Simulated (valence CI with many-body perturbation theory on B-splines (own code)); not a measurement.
# Forbidden lines of At45+

Level of theory: relativistic CI+MBPT: four valence electrons over a frozen Dirac-Fock core [Kr], radial functions for each j: 9 s, 9 p, 10 d, 8 f, 5 g, 3 h, 1 i, with the one-electron correlation potential Σ1, the two-electron term Σ2, the three-electron term Σ3, Breit, model QED; selected CI, second order for the rest (own B-spline code, finite nucleus).

The last digits are not significant, and no measured levels were compared; by estimate large intervals hold to a few tenths of a per cent, small ones and those within an open d or f shell to about a per cent. The list stops below the first excitations out of the core. Only levels of the ground parity were solved; by the run's estimate the other parity begins above the list, which can be wrong where configurations are misplaced.

Lines 51 to 100 of 109 in falling wavelength, among levels below 1292500 cm⁻¹, chosen from the decays that carry over 1 % of a level's rate. Wavelengths and rates use the calculated energies. Electric multipoles are in the length gauge, E1 and E2 with the static RPA response of the core. Weak lines are less certain than strong ones. Lines between different terms over intervals too small for the method are left out, as are lines whose strength nearly cancels. The highest levels of a list are the least certain. Branching is blank where the lifetime is uncertain.

Levels are named by their leading jj configuration (3d3/2^4 stands for four electrons in 3d with j = 3/2), which in mixed levels can hold well under half, so a name can repeat and another be missing. Letters in brackets count levels of one name in rising energy.

```tsv
λ vac (nm)	Upper	Lower	Type	A (s⁻¹)	Branch %
32.41	(4d3/2 4d5/2^3) J=4 [a]	(4d3/2^2 4d5/2^2) J=4 [a]	M1	7.40e+05	70.2
32.40	(4d3/2^2 4d5/2^2) J=6	(4d3/2^3 4d5/2) J=4	E2	8.60e+01	82.2
32.17	(4d3/2^2 4d5/2^2) J=2 [b]	(4d3/2^3 4d5/2) J=3	M1	2.81e+03	1.8
31.91	(4d3/2^2 4d5/2^2) J=3 [b]	(4d3/2^3 4d5/2) J=2	M1	9.73e+03	2.9
31.74	(4d5/2^4) J=2	(4d3/2 4d5/2^3) J=3 [b]	M1	1.09e+05	7.2
31.73	(4d3/2 4d5/2^3) J=3 [b]	(4d3/2^2 4d5/2^2) J=2 [b]	M1	1.21e+05	17.4
31.62	(4d5/2^4) J=4	(4d3/2 4d5/2^3) J=5	M1	1.82e+05	12.3
31.61	(4d3/2 4d5/2^3) J=5	(4d3/2^2 4d5/2^2) J=5	M1	1.59e+05	27.1
31.57	(4d3/2 4d5/2^3) J=2 [a]	(4d3/2^2 4d5/2^2) J=3 [b]	M1	2.76e+05	29.8
31.25	(4d3/2 4d5/2^3) J=3 [b]	(4d3/2^2 4d5/2^2) J=4 [b]	M1	9.23e+04	13.3
31.19	(4d3/2 4d5/2^3) J=6	(4d3/2^2 4d5/2^2) J=5	M1	2.66e+05	54.2
31.19	(4d3/2 4d5/2^3) J=1 [b]	(4d3/2^2 4d5/2^2) J=2 [c]	M1	2.50e+05	30.2
31.05	(4d3/2 4d5/2^3) J=3 [c]	(4d3/2^2 4d5/2^2) J=2 [c]	M1	1.81e+05	30.7
30.97	(4d3/2^2 4d5/2^2) J=3 [b]	(4d3/2^3 4d5/2) J=4	M1	2.50e+05	75.8
30.97	(4d3/2^2 4d5/2^2) J=2 [b]	(4d3/2^3 4d5/2) J=2	M1	1.27e+05	83.0
30.96	(4d5/2^4) J=2	(4d3/2 4d5/2^3) J=2 [a]	M1	3.96e+05	26.1
30.80	(4d3/2 4d5/2^3) J=3 [b]	(4d3/2^2 4d5/2^2) J=3 [b]	M1	2.68e+05	38.6
30.75	(4d3/2 4d5/2^3) J=3 [a]	(4d3/2^2 4d5/2^2) J=2 [a]	M1	6.72e+05	57.1
30.53	(4d3/2^2 4d5/2^2) J=4 [b]	(4d3/2^3 4d5/2) J=4	M1	2.17e+03	
30.41	(4d3/2 4d5/2^3) J=2 [a]	(4d3/2^2 4d5/2^2) J=1	M1	1.07e+05	11.6
30.13	(4d3/2^3 4d5/2) J=2	(4d3/2^4) J=0	E2	4.61e+02	14.8
29.58	(4d3/2 4d5/2^3) J=2 [b]	(4d3/2^2 4d5/2^2) J=2 [c]	M1	2.80e+05	46.9
29.53	(4d3/2 4d5/2^3) J=5	(4d3/2^2 4d5/2^2) J=4 [a]	M1	9.86e+04	16.8
29.19	(4d5/2^4) J=4	(4d3/2 4d5/2^3) J=3 [a]	M1	4.66e+05	31.4
29.06	(4d3/2 4d5/2^3) J=1 [a]	(4d3/2^2 4d5/2^2) J=2 [a]	M1	5.89e+05	40.5
29.00	(4d3/2 4d5/2^3) J=1 [a]	(4d3/2^2 4d5/2^2) J=0 [a]	M1	5.29e+05	36.3
28.87	(4d5/2^4) J=4	(4d3/2 4d5/2^3) J=4 [a]	M1	7.38e+05	49.8
27.90	(4d3/2^2 4d5/2^2) J=2 [c]	(4d3/2^3 4d5/2) J=3	M1	4.44e+05	74.1
27.85	(4d5/2^4) J=2	(4d3/2 4d5/2^3) J=1 [a]	M1	5.34e+05	35.1
27.58	(4d3/2 4d5/2^3) J=2 [a]	(4d3/2^2 4d5/2^2) J=3 [a]	M1	2.44e+05	26.3
27.52	(4d3/2 4d5/2^3) J=0	(4d3/2^2 4d5/2^2) J=1	M1	5.33e+05	98.7
27.16	(4d3/2 4d5/2^3) J=1 [b]	(4d3/2^2 4d5/2^2) J=2 [b]	M1	1.76e+04	2.1
26.99	(4d3/2 4d5/2^3) J=3 [b]	(4d3/2^2 4d5/2^2) J=3 [a]	M1	7.24e+04	10.4
26.99	(4d3/2^2 4d5/2^2) J=2 [c]	(4d3/2^3 4d5/2) J=2	M1	1.49e+05	24.9
26.71	(4d3/2 4d5/2^3) J=3 [c]	(4d3/2^2 4d5/2^2) J=4 [b]	M1	2.98e+04	5.1
26.65	(4d3/2 4d5/2^3) J=3 [b]	(4d3/2^2 4d5/2^2) J=4 [a]	M1	8.25e+04	11.9
26.56	(4d3/2^2 4d5/2^2) J=4 [c]	(4d3/2^3 4d5/2) J=3	M1	1.57e+05	96.0
26.46	(4d5/2^4) J=2	(4d3/2 4d5/2^3) J=3 [a]	M1	3.84e+05	25.3
26.22	(4d3/2^2 4d5/2^2) J=2 [b]	(4d3/2^3 4d5/2) J=1	M1	2.04e+04	13.3
26.07	(4d3/2 4d5/2^3) J=4 [b]	(4d3/2^2 4d5/2^2) J=3 [b]	M1	1.82e+05	27.8
25.94	(4d3/2 4d5/2^3) J=2 [b]	(4d3/2^2 4d5/2^2) J=2 [b]	M1	1.85e+04	3.1
25.77	(4d3/2 4d5/2^3) J=3 [b]	(4d3/2^2 4d5/2^2) J=2 [a]	M1	1.70e+04	2.4
25.65	(4d3/2 4d5/2^3) J=1 [b]	(4d3/2^2 4d5/2^2) J=1	M1	1.32e+05	16.0
25.31	(4d3/2 4d5/2^3) J=2 [b]	(4d3/2^2 4d5/2^2) J=3 [b]	M1	5.57e+04	9.3
24.56	(4d3/2 4d5/2^3) J=2 [b]	(4d3/2^2 4d5/2^2) J=1	M1	1.16e+05	19.6
24.28	(4d3/2 4d5/2^3) J=4 [b]	(4d3/2^2 4d5/2^2) J=5	M1	2.21e+05	33.7
23.62	(4d3/2^2 4d5/2^2) J=2 [d]	(4d3/2^3 4d5/2) J=3	M1	7.71e+03	21.0
23.62	(4d3/2^2 4d5/2^2) J=2 [d]	(4d3/2^3 4d5/2) J=3	E2	1.14e+03	3.1
23.54	(4d3/2 4d5/2^3) J=3 [c]	(4d3/2^2 4d5/2^2) J=3 [a]	M1	4.17e+04	7.1
23.29	(4d3/2 4d5/2^3) J=4 [b]	(4d3/2^2 4d5/2^2) J=3 [a]	M1	1.44e+04	2.2
```

The calculation behind this took 1.9 min of wall time on one thread of Arm Neoverse V2. The host was shared with other jobs.
